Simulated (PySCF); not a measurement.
Results of a calculation; reference values are marked as such.
Si2GeH8N

The system: Si2GeH8N, a small molecule (built as: Ge site whose three back bonds go to H, H, N(SiH3)2); neutral, doublet. The structure, one conformer, was relaxed in the gas phase by PBE0-D3(BJ)/def2-SVP. No frequency run checks that it is a minimum.

SMILES: [SiH3][N]([SiH3])[GeH2]

Coordinates in Å:
```
Ge1     0.444   -0.670    1.877
N2      0.025   -0.037    0.176
Si3    -1.473   -0.526   -0.601
Si4     1.003    1.224   -0.559
H5     -0.103   -2.121    1.956
H6      1.992   -0.641    1.991
H7     -2.472    0.588   -0.635
H8     -1.200   -0.934   -2.014
H9     -2.054   -1.675    0.153
H10     1.345    0.846   -1.964
H11     2.254    1.387    0.238
H12     0.279    2.533   -0.602
```

EPR values by unrestricted B3LYP, IGLO-III on N Si, def2-TZVP-core on Ge, pcH-1 on H (-core: s and p functions uncontracted, three tight s functions added).

Predict g and the largest hyperfine couplings. Where does the spin sit?

g = 2.0018, 2.0024, 2.0120. The spin sits on Ge1 (73 %, bonded to 1 N + 2 H) by Mulliken populations.
```csv
atom,isotope,isotropic (MHz),"dipolar, principal values (MHz)"
Ge1,73Ge,-245.1,"-55.8, 27.5, 28.4"
H6,1H,139.0,"-6.1, 1.1, 5.0"
H5,1H,138.8,"-6.1, 1.1, 5.0"
N2,14N,13.5,"-7.9, -7.9, 15.8"
H8,1H,10.1,"-1.2, -0.9, 2.1"
H10,1H,10.1,"-1.2, -0.9, 2.1"
```

How do the isotropic couplings move with BHandHLYP?

Ge1 -245.1 to -262.3 MHz, H6 139.0 to 138.2 MHz, H5 138.8 to 138.0 MHz, N2 13.5 to 16.4 MHz.

Hyperfine couplings lack scalar relativity, which matters from Cu on.

Timing: of two timed runs behind this (inputs of 12 atoms), the shorter took 1.8 min of wall time and the longer 1.9 min, on one thread of Intel Xeon Platinum 8488C. The hosts were shared with other jobs.
